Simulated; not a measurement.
Reaction (atomization): `S[SiH2][CH2][GeH3]` → C• + Ge• + 8 H• + S• + Si•

Isolated molecules relaxed with PBE0-D4/def2-TZVP; ΔE leaves out vibrations. CCSD(T)/CBS is the MP2 limit (def2-TZVPP, def2-QZVPP) plus CCSD(T) − MP2 in def2-TZVPP, frozen cores. This one scheme is used for every species, atoms too. For atomizations the MP2-based limit and the directly extrapolated one differ by several kJ/mol either way, and by 10 to 25 for some Ge, Se and Sn compounds, so smaller differences from it don't rank the levels. DFT in def2-TZVPP. B3LYP here is the variant with VWN-RPA as its local correlation; programs differ in this. HSE06 is defined as in plane-wave codes. No spin–orbit coupling; open shells (•) take unrestricted orbitals. Spin–orbit coupling would lower the free atoms: a little for C, S, Si; clearly for Ge. For Ge outer-core shells are correlated without core-valence functions, so the limit isn't a true one: a few kJ/mol of doubt a bond, and 10 to 20 or more in all where bonds break to atoms. Scalar relativity is left out up to krypton. Each species was taken in one conformer, which may not be the lowest.

`S[SiH2][CH2][GeH3]`:

```xyz
12

S    -0.172    1.198   -2.203
Si    0.257    1.465   -0.121
C    -0.292    0.014    0.908
Ge    0.286   -1.723    0.199
H    -1.505    1.154   -2.038
H    -0.362    2.725    0.371
H     1.736    1.596   -0.086
H    -1.382    0.005    0.997
H     0.112    0.132    1.919
H     1.720   -1.619   -0.347
H    -0.656   -2.176   -0.926
H     0.258   -2.771    1.328
```

```json
{"level": "LDA (SPW92)", "ΔE (kJ/mol)": "4177.9", "difference from CCSD(T)/CBS": "428.3"}
{"level": "r2SCAN-D4", "ΔE (kJ/mol)": "3741.8", "difference from CCSD(T)/CBS": "-7.8"}
{"level": "r2SCAN0-D4", "ΔE (kJ/mol)": "3714.9", "difference from CCSD(T)/CBS": "-34.7"}
{"level": "BLYP", "ΔE (kJ/mol)": "3611.6", "difference from CCSD(T)/CBS": "-138.0"}
{"level": "B3LYP", "ΔE (kJ/mol)": "3670.0", "difference from CCSD(T)/CBS": "-79.6"}
{"level": "HSE06", "ΔE (kJ/mol)": "3685.9", "difference from CCSD(T)/CBS": "-63.7"}
{"level": "MP2/def2-SVP", "ΔE (kJ/mol)": "3483.7", "difference from CCSD(T)/CBS": "-265.9"}
{"level": "CCSD(T)/def2-SVP", "ΔE (kJ/mol)": "3503.8", "difference from CCSD(T)/CBS": "-245.8"}
{"level": "HF/def2-TZVPP", "ΔE (kJ/mol)": "2788.6", "difference from CCSD(T)/CBS": "-961.0"}
{"level": "CCSD/CBS(def2)", "ΔE (kJ/mol)": "3707.3", "difference from CCSD(T)/CBS": "-42.3"}
{"level": "CCSD(T)/CBS", "ΔE (kJ/mol)": "3749.6", "difference from CCSD(T)/CBS": "0"}
```

Largest T1 diagnostic among the species: 0.012.

From PBE to PBE0 (25 % exact exchange), in def2-TZVPP and without D4, ΔE moves by −9.5 kJ/mol: exact exchange takes away binding that semilocal exchange gives to molecules. Leaving LDA and LC-ωPBE aside and taking each functional with its dispersion term where it has one, the values, not all of them listed here, spread over 113.5 kJ/mol, from revPBE-D4 to B97M-V. LDA lies +484.6 kJ/mol from PBE without D4, its usual overbinding. In def2-TZVPP, CCSD(T) changes the Hartree–Fock value by +876.5 kJ/mol (the triples alone add +42.4 kJ/mol) and MP2 changes it by +864.0 kJ/mol; breaking electron pairs costs correlation energy, which Hartree–Fock lacks.

Wall times of runs on species here (12 atoms): revPBE-D4/def2-TZVPP single point, 1.6 s; LC-wPBE/def2-TZVPP single point, 2.3 s; r2SCAN-D4/def2-TZVPP single point, 3.3 s; B97M-V/def2-TZVPP single point, 5.5 s; MP2/def2-QZVPP single point, 26 s; PBE0-D4/def2-TZVP vibrational analysis, 2.8 min. They ran on 4 threads of Intel Xeon Platinum 8581C. The hosts were shared with other jobs. The program was a development build.
